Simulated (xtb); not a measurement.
xtb input (GFN-FF):

```bash
xtb mol.xyz --gfnff --opt tight --chrg 0 --uhf 1
```
mol.xyz:
```
4

F     -0.67566523    -0.86675447    -1.05113861
C     -0.53150033    -0.06471911    -0.00882361
F     -0.72804288    -0.73213894     1.11651482
Cl     0.93072794     0.86931502    -0.03149672
```

End of the output:

```
         :::::::::::::::::::::::::::::::::::::::::::::::::::::
         ::                     SUMMARY                     ::
         :::::::::::::::::::::::::::::::::::::::::::::::::::::
         :: total energy              -0.424479451536 Eh    ::
         :: gradient norm              0.000072930767 Eh/a0 ::
         ::.................................................::
         :: bond energy               -0.417087916376 Eh    ::
         :: angle energy               0.000108308115 Eh    ::
         :: torsion energy             0.000000000003 Eh    ::
         :: repulsion energy           0.020106231347 Eh    ::
         :: electrostat energy        -0.026565653640 Eh    ::
         :: dispersion energy         -0.001040420985 Eh    ::
         :: HB energy                  0.000000000000 Eh    ::
         :: XB energy                  0.000000000000 Eh    ::
         :: bonded atm energy          0.000000000000 Eh    ::
         :: external energy            0.000000000000 Eh    ::
         :: add. restraining           0.000000000000 Eh    ::
         :: total charge               0.000000000000 e     ::
         :::::::::::::::::::::::::::::::::::::::::::::::::::::

           -------------------------------------------------
          |                Property Printout                |
           -------------------------------------------------

molecular dipole:
                 x           y           z       tot (Debye)
 q only:        0.628       0.628      -0.024       2.257
           -------------------------------------------------
          |                Geometry Summary                 |
           -------------------------------------------------

      molecular mass/u    :       85.4604798
   center of mass at/Å    :       -0.0324859       0.0200829      -0.0020270
  moments of inertia/u·Å² :        0.4938992E+02   0.9916884E+02   0.1485588E+03
rotational constants/cm⁻¹ :        0.3413172E+00   0.1699892E+00   0.1134745E+00

 * 3 selected distances

     #   Z          #   Z                                           value/Å
     1   9 F        2   6 C                                       1.3049111
     2   6 C        3   9 F                                       1.3048933 (min)
     2   6 C        4  17 Cl                                      1.6631588 (max)

 * 2 distinct bonds (by element types)

   Z      Z             #   av. dist./Å        max./Å        min./Å
   6 C    9 F           2     1.3049022     1.3049111     1.3048933
   6 C   17 Cl          1     1.6631588     1.6631588     1.6631588

optimized geometry written to: xtbopt.xyz

           -------------------------------------------------
          | TOTAL ENERGY               -0.424479451536 Eh   |
          | GRADIENT NORM               0.000072930767 Eh/α |
           -------------------------------------------------
########################################################################
[WARNING] Runtime exception occurred
-1- gfnff_setup: Could not read topology file.
########################################################################

------------------------------------------------------------------------
------------------------------------------------------------------------
 total:
Note: The following floating-point exceptions are signalling: IEEE_UNDERFLOW_FLAG IEEE_DENORMAL
normal termination of xtb
 SCF:
 ANC optimizer:
```
